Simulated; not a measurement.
Species: Fr. Configuration: [Rn] 7s1.

Calculated with a radial shooting solver on a logarithmic mesh with Libxc functionals: Dirac Kohn-Sham, BLYP, spin-unpolarised, spherical densities, finite nucleus; Fermi nuclear charge, rms radius 5.6951 fm.

Energy parts (eV):
| part | energy |
|---|---|
| total | -661769.34 |
| kinetic | 787846.52 |
| electron-nucleus | -1688711.22 |
| Hartree | 250905.98 |
| exchange-correlation | -11810.62 |

Orbitals (lengths in bohr, moments of r in powers of bohr; r(max) is where P^2 peaks):
orbital  occ.  eigenvalue (eV)   <1/r>    r(max)      <r^2>  small-component weight
1s1/2       2        -101109.2   111.3  0.008954  0.0003058                1.12e-01
2s1/2       2        -18479.72   27.82   0.05277   0.004546                2.61e-02
2p1/2       2        -17799.14   27.79   0.03815   0.003164                2.62e-02
2p3/2       4        -14889.63   21.37   0.04646   0.004337                2.26e-02
3s1/2       2        -4557.099   10.17    0.1486    0.02940                8.87e-03
3p1/2       2        -4245.438   10.09    0.1380    0.02654                8.83e-03
3p3/2       4        -3585.295   8.398    0.1546    0.03276                7.78e-03
3d3/2       4        -3076.825   8.301    0.1194    0.02477                7.67e-03
3d5/2       6        -2939.232   7.941    0.1239    0.02644                7.40e-03
4s1/2       2        -1101.645   4.345    0.3322     0.1385                3.14e-03
4p1/2       2        -963.2439   4.237    0.3287     0.1392                3.04e-03
4p3/2       4        -796.2205   3.654    0.3617     0.1684                2.64e-03
4d3/2       4        -571.6439   3.467    0.3508     0.1710                2.43e-03
4d5/2       6        -540.5666   3.340    0.3606     0.1807                2.33e-03
4f5/2       6        -246.9499   3.043    0.3121     0.1839                1.98e-03
4f7/2       8        -239.3296   2.996    0.3164     0.1892                1.94e-03
5s1/2       2        -220.2514   1.874    0.7050     0.6304                9.33e-04
5p1/2       2        -169.3383   1.759    0.7310     0.7001                8.43e-04
5p3/2       4        -133.5020   1.546    0.8043     0.8548                7.11e-04
5d3/2       4         -59.9202   1.300    0.8935      1.181                5.23e-04
5d5/2       6         -54.9532   1.253    0.9196      1.260                4.94e-04
6s1/2       2         -28.0141  0.7425     1.581      3.500                1.92e-04
6p1/2       2         -15.3341  0.6313     1.776      4.804                1.40e-04
6p3/2       4         -10.7760  0.5421     2.007      6.359                1.06e-04
7s1/2       1          -2.1138  0.2278     4.556      34.35                1.78e-05

The highest occupied level is 7s1/2 at -2.114 eV. Summed over all electrons, <r^2> = 100.9 bohr^2, which gives a Langevin (diamagnetic) susceptibility term of -79.9 x 10^-6 cm^3/mol. The density falls to 0.001 e/bohr^3 at r = 4.93 bohr.

Timing: the calculation behind this took 2.6 s (wall time) on one thread (processor not recorded).
